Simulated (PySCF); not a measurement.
**EPR parameters of [CH10FNSi4]+**

Compound: CH₁₀FNSi₄ (charge +1 and doublet state).
Z-matrix (Å and degrees, GFN2-xTB geometry), rows numbered from 1:
```
F 
Si  1  1.5937
Si  2  2.4161  1   98.13
C   3  1.9137  2  106.13  1   -83.01
Si  4  1.9323  3   87.82  2  -103.52
N   3  1.7275  2  102.87  1  -174.75
Si  6  1.7687  3  132.74  2   -79.50
H   2  1.4507  1  107.68  3   112.63
H   2  1.4514  1  107.06  3  -116.56
H   3  1.4594  2  111.10  1    60.67
H   4  1.0861  3  116.65  2    15.47
H   4  1.0858  3  113.59  2   140.14
H   5  1.4530  4  113.70  3  -108.31
H   5  1.4548  4  116.63  3   110.38
H   7  1.4558  6  104.42  3   159.05
H   7  1.4589  6  106.41  3   -79.33
H   7  1.4656  6  103.39  3    39.76
```

The hyperfine couplings belong to this conformer and change with its torsions.

Identity: `F[SiH2][Si@@H]1C[SiH2][N+]1[SiH3]` [radical] (charge +1).

Method: PySCF, UKS B3LYP, pcH-1 on C F H N Si, non-relativistic, mean-field spin-orbit, GIAO. Isolated species at its GFN2-xTB geometry (one conformer only). The geometry wasn't refined by DFT: couplings that depend on bond lengths, twists or pyramidal angles can differ widely from those at the functional's own minimum, by a factor of two or more for some ions and for spin on atoms past the first row. No stability test was run, so a lower SCF solution isn't excluded.

```json
{"g1, g2, g3": "2.00215, 2.00691, 2.00790", "g_iso": "2.00565", "Form of g": "rhombic: the two nearest values differ by 17 % of g3 − g1", "⟨S²⟩": "0.7557 (exact 0.7500)", "Basis functions": "315"}
```

Hyperfine couplings atom by atom, in MHz; T1 to T3 are the principal values of the dipolar part; ρ(0) is the spin density at the nucleus:

```tsv
atom	isotope	a_iso	of which spin–orbit	T1	T2	T3	Mulliken spin population	ρ(0) (bohr⁻³)
F1	19F	53.6	1.9	-96.7	-95.5	192.1	0.04	0.0123
Si2	29Si	-92.1	0.1	-62.0	30.5	31.5	0.21	0.1038
Si3	29Si	40.4	-0.1	-33.9	16.3	17.6	0.08	-0.0456
C4	13C	8.5	0.0	-6.1	-5.1	11.2	0.06	0.0075
Si5	29Si	21.4	0.0	-3.4	1.6	1.8	-0.03	-0.0241
N6	14N	19.5	0.1	-21.4	-21.2	42.6	0.46	0.0601
Si7	29Si	22.8	-0.1	-0.5	0.0	0.6	-0.03	-0.0258
H8	1H	70.7	0.0	-3.6	-0.2	3.8	0.03	0.0158
H9	1H	27.0	0.0	-3.3	-0.7	4.1	0.01	0.0060
H10	1H	88.1	0.0	-2.8	-1.9	4.7	0.04	0.0197
H11	1H	-6.2	0.0	-3.5	-1.3	4.8	0.00	-0.0014
H12	1H	1.7	0.0	-3.3	-0.9	4.2	0.00	0.0004
H13	1H	99.4	0.0	-2.3	-0.8	3.1	0.05	0.0222
H14	1H	11.1	0.0	-2.0	-1.4	3.4	0.01	0.0025
H15	1H	4.5	0.0	-2.0	-1.9	3.9	0.00	0.0010
H16	1H	71.1	0.0	-2.2	-0.9	3.1	0.04	0.0159
H17	1H	33.3	0.0	-2.7	-0.8	3.5	0.02	0.0074
```

The Mulliken spin populations are largest on N6 (+0.46), Si2 (+0.21), Si3 (+0.08) and C4 (+0.06).

N6, the radical centre as drawn in `F[SiH2][Si@@H]1C[SiH2][N+]1[SiH3]`, holds a spin population of +0.46 out of 1.

Axes: g1 points within 3° of the Si2–Si3 bond and g3 points within 9° of the F1–Si2 bond.

Under fast tumbling the dipolar parts average out, and these isotropic splittings remain (the largest six): 1 × 1H (H13, I = 1/2, 2 lines) with 3.54 mT, 1 × 1H (H10, I = 1/2, 2 lines) with 3.14 mT, 1 × 1H (H8, I = 1/2, 2 lines) with 2.52 mT, 1 × 19F (F1, I = 1/2, 2 lines) with 1.91 mT, 3 × 1H (H15/H16/H17, I = 1/2, 4 lines) with 1.29 mT and 1 × 1H (H9, I = 1/2, 2 lines) with 0.96 mT.

Nuclei that the bonding pattern makes equivalent are averaged, as if the motion that swaps them (rotation, inversion, ring flip) were fast. The three 1H nuclei of mean +36.3 MHz run from 4.5 to 71.1 MHz in the frozen geometry.

The 13C coupling of C4 (8.5 MHz) shows only in satellite lines or after enrichment, since that isotope makes up about 1.07 % of natural carbon.

The 29Si coupling of Si2 (-92.1 MHz) shows only in satellite lines or after enrichment, since that isotope makes up about 4.7 % of natural silicon.

The PySCF run behind this (17 atoms in its input) needed 4.8 min of wall time on one thread of Arm Neoverse N1, with a peak memory of 1.2 GiB. The host was shared with other jobs, which can slow a run.
